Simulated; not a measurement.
Sr+, configuration [Kr] 5s1 (the NIST ground configuration). Method: scalar-relativistic Kohn-Sham, PBE, spin-polarised, spherical densities, finite nucleus; open shells are filled with parallel spins first (spin-orbit coupling, left out, can overturn this in heavy ions); Fermi nuclear charge, rms radius 4.224 fm; computed with a radial shooting solver on a logarithmic mesh with Libxc functionals.

Radial electron density D(r) = 4 pi r^2 rho(r):

r (bohr)  D(r) (e/bohr)  spin D(r)
0.001763          1.641   0.000199
0.002371          2.768   0.000335
0.003162          4.532   0.000546
0.004217          7.274   0.000872
0.00567           11.50    0.00137
0.007562          17.33    0.00202
0.01009           24.89    0.00282
0.01356           33.83    0.00362
0.01809           41.97    0.00403
0.02412           46.97    0.00356
0.03217           46.75    0.00189
0.04326           42.25  -0.000373
0.0577            39.64  -0.000776
0.07695           44.93    0.00305
0.1035            55.17    0.00907
0.138             56.10    0.00842
0.184             43.26   0.000362
0.2474            33.41    0.00344
0.33              38.55     0.0203
0.4402            40.27     0.0145
0.5918            25.75  -0.000433
0.7893            11.62     0.0378
1.053             7.786     0.0651
1.415             6.678    0.00358
1.888             3.614     0.0271
2.518             1.234      0.218
3.385            0.4807      0.346
4.515            0.2434      0.236
6.022           0.07036     0.0702
8.096          0.007617    0.00762
10.8          0.0002469   0.000247

D(r) has 3 maxima, at r = 0.0274, 0.122, 0.397 bohr, and minima at 0.0563, 0.253 bohr, inside which lie 2.06, 11.06 electrons.

The run behind this took 0.3 s on one thread (processor not recorded).
